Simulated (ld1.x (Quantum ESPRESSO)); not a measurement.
**Transferability test, ultrasoft potential for protactinium**

protactinium, ultrasoft, made with ld1.x (Quantum ESPRESSO) 7.5 (LDA (PZ), scalar-relativistic). Core [Xe] 4f14, reference 5d10 5f2 6s2 6p6 6d1 7s1.75 7p0.25. Waves: 6s (bound): rcut 1.90, rcutus 2.20 bohr; 7s (bound): rcut 1.90, rcutus 2.20 bohr; 6p (bound): rcut 2.60, rcutus 2.85 bohr; 7p (bound): rcut 2.60, rcutus 2.85 bohr; 5d (bound): rcut 1.20, rcutus 1.45 bohr; 6d (bound): rcut 1.20, rcutus 1.45 bohr; 5f (bound): rcut 1.16, rcutus 1.22 bohr; 5f channel at 0.55 Ry: rcut 1.16, rcutus 1.22 bohr. Local part: all-electron potential smoothed inside 1.45 bohr (lloc = -2). Core correction: a·sin(br)/r model core, default radius (core density twice the valence density). Augmentation charge: PSQ, radius 1.35 bohr.

Energies are relative to the spin-unpolarised reference configuration 5d10 5f2 6s2 6p6 6d1 7s1.75 7p0.25; without spin polarisation the order of configurations can differ from experiment. Spin-polarised rows fill each open shell by Hund’s rule, majority spin first.

Its overlap operator is not positive definite in a basis up to 400 Ry (lowest eigenvalue p -0.04), so the file is unfit for use: the generalised eigenproblem breaks down once the basis is large enough, and its test numbers describe a broken file.

| valence configuration | charge | ΔE all-electron (eV) | error AE − PS (meV) |
| --- | --- | --- | --- |
| 5d10 5f2 6s2 6p6 6d1 7s2 7p0 | 0 | -0.776 | +0.3 |
| 5d10 5f2 6s2 6p6 6d1 7s1 7p0 | +1 | 6.030 | -4.9 |
| 5d10 5f2 6s2 6p6 6d1 7s0 7p0 | +2 | 18.147 | -17 |
| 5d10 5f1 6s2 6p6 6d1 7s2 7p0 | +1 | 6.715 | +124 |
| 5d10 5f1 6s2 6p6 6d2 7s2 7p0 | 0 | 0.263 | +72 |
| 5d10 5f2 6s2 6p6 6d1 7s1 7p1 | 0 | 2.405 | -1.3 |
| 5d10 5f1 6s2 6p6 6d2 7s1 7p0 | +1 | 7.510 | +38 |
| 5d10 5f2 6s2 6p6 6d1 7s1.75 7p0.25 (spin-polarised) | 0 | -0.791 | +67 |
| 5d10 5f2 6s2 6p6 6d1 7s2 7p0 (spin-polarised) | 0 | -1.457 | +67 |

Levels in the configuration 5d10 5f2 6s2 6p6 6d1 7s1 7p0:

```
level  all-electron (eV)  pseudo (eV)
   5d            -99.154      -99.176
   5f             -8.474       -8.474
   6s            -51.934      -51.944
   6p            -28.539      -28.569
   6d             -8.027       -8.013
   7s             -9.396       -9.399
```

The ghost test of this file was not conclusive.

Cost: the run behind this took 6.2 s on one thread (processor not recorded).
